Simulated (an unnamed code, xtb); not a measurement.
Final energies of boroxine (drawn as B1OBOBO1), multiplicity 1 in kcal/mol relative to the start "every atom displaced at random, sigma 0.10 A", each level at its own relaxed geometry (xtb for GFN2-xTB, else the unnamed code in def2-TZVP; the unnamed code runs restricted). A star marks a level that ends at another structure (bonds, symmetry or shape) than PBE0. A few starts can't show that the lowest structure is among them.

The structure taken as zero, at PBE0/def2-TZVP:

```xyz
9

B     -0.6361     1.1971     0.2240
O     -1.3559     0.0297     0.1926
B     -0.7242    -1.1671    -0.0328
O      0.6341    -1.1934    -0.2238
B      1.3603    -0.0300    -0.1912
O      0.7218     1.1639     0.0308
H     -1.1872     2.2344     0.4181
H     -1.3519    -2.1782    -0.0631
H      2.5392    -0.0562    -0.3547
```
Charge 0, spin multiplicity 1.

```json
[
 {"start": "positions of B3 and O4 exchanged", "ends at PBE0 as": "OB1BOBO1 (Cs)", "GFN2-xTB": "62.8*", "PBE": "41.5", "PBE0": "43.4"},
 {"start": "every atom displaced at random, sigma 0.10 A", "ends at PBE0 as": "same bonds (D3h)", "GFN2-xTB": "0.0", "PBE": "0.0", "PBE0": "0.0"}
]
```

* positions of B3 and O4 exchanged, GFN2-xTB: O=BBOBO (C1).
